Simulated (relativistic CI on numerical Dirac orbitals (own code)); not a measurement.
## Line list: Electric-dipole lines, No LXXI

These numbers are calculated, not measured: Dirac-Coulomb-Breit CI, KLI orbitals optimised for each configuration, model QED, unscaled Slater integrals (own radial code, finite nucleus).

Configurations in the expansion (outside the closed core [Ar] 3d10): 4s²4p², 4s²4p4d, 4s4p³, 4s²4d², 4p⁴, 4s²4p4f, 4s4p²4d, 4s²4f², 4s4p²4f, 4p²4d², 4s²4d4f, 4s4p4d², 4p³4d, 4p²4f², 4s4p4d4f, 4p³4f, 4s4p4f², 4s²4d5s, 4s²4p5s, 4p²4d4f, 4s²4f5s, 4s²4p5p, 4s4p4d5s, 4p³5s, 4s²4p5d, 4s4p²5s, 4s4p4f5s, 4s²4p5f, 4p²4d5s, 4s²4p5g, 4s4p²5p, 4s²5s², 4p²4f5s, 4s4p²5d, 4s²4p6s, 4s4p²5f. Levels of other configurations are missing.

| λ vac (nm) | Lower | Upper | A (s⁻¹) | log gf | S velocity/length |
| --- | --- | --- | --- | --- | --- |
| 1.4676 | 4s²4p4d ³F°2 [6] | 4s²4d² ³F2 [58] | 1.39e+13 | 0.35 | 1.01 |
| 1.4852 | 4s4p²4d ³D2 [11] | 4s4p4d² ³D°2 [93] | 2.49e+13 | 0.61 | 0.97 |
| 1.4856 | 4s²4p² ³P0 [1] | 4s²4p4d ³D°1 [7] | 2.31e+13 | 0.36 | 1.01 |
| 1.4893 | 4s²4p² ³P1 [2] | 4s²4p4d ³P°1 [29] | 1.53e+13 | 0.18 | 1.00 |
| 1.4905 | 4s4p³ ¹P°1 [5] | 4s4p²4d ³F2 [52] | 1.28e+13 | 0.33 | 1.01 |
| 1.4953 | 4s4p³ ¹P°1 [5] | 4s4p²4d ³D1 [51] | 2.18e+13 | 0.34 | 1.00 |
| 1.4955 | 4s4p³ ³P°2 [4] | 4s4p²4d ³D2 [48] | 1.75e+13 | 0.47 | 1.01 |
| 1.5009 | 4s²4p4f ³G4 [19] | 4s²4d4f ³H°5 [171] | 1.46e+13 | 0.74 | 1.01 |
| 1.5014 | 4s4p²4f ³F°4 [32] | 4s4p4d4f ³G5 [249] | 1.71e+13 | 0.80 | 1.01 |
| 1.5025 | 4s4p³ ³P°2 [4] | 4s4p²4d ³D3 [46] | 9.92e+12 | 0.37 | 1.01 |
| 1.5035 | 4s²4p² ¹D2 [3] | 4s²4p4d ³F°3 [27] | 1.34e+13 | 0.50 | 1.01 |
| 1.5069 | 4s²4p² ¹D2 [3] | 4s²4p4d ³D°2 [26] | 1.17e+13 | 0.30 | 1.00 |
| 1.5122 | 4s²4p4f ³G3 [16] | 4s²4d4f ³H°4 [153] | 1.41e+13 | 0.64 | 1.01 |
| 1.5183 | 4s²4p4d ³F°3 [9] | 4s²4d² ¹G4 [77] | 1.08e+13 | 0.53 | 1.02 |
| 1.5263 | 4s²4p4d ³D°1 [7] | 4s²4d² ³F2 [58] | 1.80e+13 | 0.50 | 1.01 |
| 1.6443 | 4s²4p4d ³F°2 [6] | 4s4p²4d ³G3 [50] | 8.26e+12 | 0.37 | 1.00 |
| 1.6550 | 4s²4p² ¹D2 [3] | 4s4p³ ¹D°2 [24] | 1.14e+13 | 0.37 | 0.99 |
| 1.6627 | 4s²4p4d ³D°1 [7] | 4s4p²4d ³F2 [52] | 1.20e+13 | 0.39 | 1.00 |
| 1.6796 | 4s²4p4d ³P°2 [8] | 4s4p²4d ³D3 [64] | 9.93e+12 | 0.47 | 1.00 |
| 3.1921 | 4s²4p² ³P2 [13] | 4s²4p4d ³D°3 [37] | 2.73e+12 | 0.47 | 1.02 |

Terms are leading LS components. Brackets give the number of a level in order of energy, since labels repeat. The list gives strong lines, with weight on those to low levels, among the lowest 400 of 1751 levels, so that lines to higher ones, which can be the strongest, are missing. Levels whose partners in the same complex of configurations lie outside the list can be far off, and so can their lines. Rates are taken at the computed energies, electric ones in the length gauge. A velocity-to-length ratio far from 1 marks an uncertain rate.

At this charge energies of transitions that change n are usually good to better than 1 %, and those within a shell (Δn = 0) to a few per cent.

Problem. From the table, what is the radiative lifetime of 4s²4d² ³F2?

Solution. The listed rates from this level add up to about 3.19e+13 s⁻¹, 99 % of its decay; with all channels τ = 3.11e-14 s.

LS names give the leading component of a level, which can be under half, so a name can repeat, a term be missing and a line seem to break the LS rules.

The calculation behind this took 2.6 s (wall time) on one thread (processor not recorded).
